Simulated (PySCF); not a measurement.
A side-by-side comparison of computed properties.

First species: C5H8FN.
Numbering: `[CH3:1]/[N:2]=[C:3]([CH3:4])/[CH:5]=[CH:6]/[F:7]` (hydrogens: H8, H9, H10 on C1; H11, H12, H13 on C4; H14 on C5; H15 on C6)

Structure used (GFN2-xTB), in Å, numbered top down from 1:
```
atom  x, y, z in Å
C1    -2.056   -0.457    0.050
N2    -0.657   -0.753   -0.009
C3     0.195    0.150   -0.274
C4    -0.140    1.592   -0.551
C5     1.606   -0.220   -0.319
C6     2.028   -1.464   -0.135
F7     3.327   -1.782   -0.180
H8    -2.279    0.318    0.791
H9    -2.578   -1.372    0.325
H10   -2.436   -0.109   -0.916
H11    0.749    2.185   -0.739
H12   -0.677    2.015    0.299
H13   -0.799    1.655   -1.417
H14    2.325    0.564   -0.512
H15    1.388   -2.311    0.060
```

Second species: 1-ethyl-1,4-cyclohexadiene, C8H12.
Geometry (GFN2-xTB, Å), atoms numbered from 1 in this order:
```xyz
20
C8H12 angstrom
C      2.638   -0.431    0.339
C      1.720    0.194   -0.712
C      0.278    0.181   -0.285
C     -0.373    1.290    0.029
C     -1.807    1.336    0.456
C     -2.507    0.033    0.226
C     -1.869   -1.081   -0.083
C     -0.382   -1.169   -0.225
H      2.403   -1.483    0.485
H      3.678   -0.356    0.026
H      2.526    0.084    1.290
H      1.825   -0.358   -1.651
H      2.036    1.224   -0.892
H      0.130    2.247   -0.023
H     -1.867    1.600    1.521
H     -2.327    2.134   -0.087
H     -3.584    0.046    0.324
H     -2.411   -2.004   -0.241
H      0.021   -1.735    0.625
H     -0.132   -1.740   -1.126
```

Levels: PBE0/def2-SVPD for dipole moment, HOMO energy, LUMO energy, HOMO–LUMO gap, static isotropic polarisability and electronic spatial extent ⟨r²⟩ about the centre of nuclear charge; TDDFT PBE0/def2-SVPD for lowest singlet excitation; TDA PBE0/def2-SVPD for lowest triplet excitation (Tamm–Dancoff); GFN2-xTB for rotational constant A and rotational constant C. Geometries: GFN2-xTB. Each species is one conformer at its optimised geometry, gas phase, non-relativistic unless stated. Electronic properties by PySCF.

The conformers computed, where there is a choice (atom-mapped SMILES and torsion angles):
- `[CH3:1]/[N:2]=[C:3]([CH3:4])/[CH:5]=[CH:6]/[F:7]`: N2–C3–C5–C6 2°
- `[CH3:1][CH2:2][C:3]1=[CH:4][CH2:5][CH:6]=[CH:7][CH2:8]1`: C1–C2–C3–C4 111°

Values for the first species:

* Dipole moment: 2.42 D
* HOMO energy: -6.98 eV
* LUMO energy: -1.24 eV
* HOMO–LUMO gap: 5.74 eV
* Lowest singlet excitation: 4.10 eV
* Lowest triplet excitation (Tamm–Dancoff): 3.05 eV
* Static isotropic polarisability: 71.9 au
* Electronic spatial extent ⟨r²⟩ about the centre of nuclear charge: 1011 bohr²
* Rotational constant A: 5.719 GHz
* Rotational constant C: 1.105 GHz

Question: Estimate the same properties for the second species, and the change in each.

Answer: 
```json
{"property": "dipole moment", "first": "2.42 D", "second": "0.26 D", "second less first": "-2.16 D"}
{"property": "HOMO energy", "first": "-6.98 eV", "second": "-6.56 eV", "second less first": "+0.42 eV"}
{"property": "LUMO energy", "first": "-1.24 eV", "second": "0.48 eV", "second less first": "+1.72 eV"}
{"property": "HOMO–LUMO gap", "first": "5.74 eV", "second": "7.04 eV", "second less first": "+1.30 eV"}
{"property": "lowest singlet excitation", "first": "4.10 eV", "second": "5.92 eV", "second less first": "+1.82 eV"}
{"property": "lowest triplet excitation (Tamm–Dancoff)", "first": "3.05 eV", "second": "4.32 eV", "second less first": "+1.27 eV"}
{"property": "static isotropic polarisability", "first": "71.9 au", "second": "91.3 au", "second less first": "+19.4 au"}
{"property": "electronic spatial extent ⟨r²⟩ about the centre of nuclear charge", "first": "1011 bohr²", "second": "1103 bohr²", "second less first": "+92 bohr²"}
{"property": "rotational constant A", "first": "5.719 GHz", "second": "4.230 GHz", "second less first": "-1.489 GHz"}
{"property": "rotational constant C", "first": "1.105 GHz", "second": "1.151 GHz", "second less first": "+0.046 GHz"}
```

On the first: In atomic units the dipole is 0.95 e·bohr (1 au = 2.5417 D). S1 lies 1.64 eV below the HOMO–LUMO gap; its leading configuration is HOMO−1→LUMO, weight 0.94.

On the second: In atomic units the dipole is 0.10 e·bohr (1 au = 2.5417 D). No computed singlet falls in the visible range (750 to 380 nm, 1.65 to 3.26 eV); S1 lies 2.66 eV above its blue end.

Run times: of two timed runs behind this (TDDFT PBE0/def2-SVPD; inputs of 15 to 20 atoms), the shorter took 22 s of wall time and the longer 36 s, on one thread of Arm Neoverse V2 or Intel Xeon 6975P-C. The hosts were shared with other jobs.
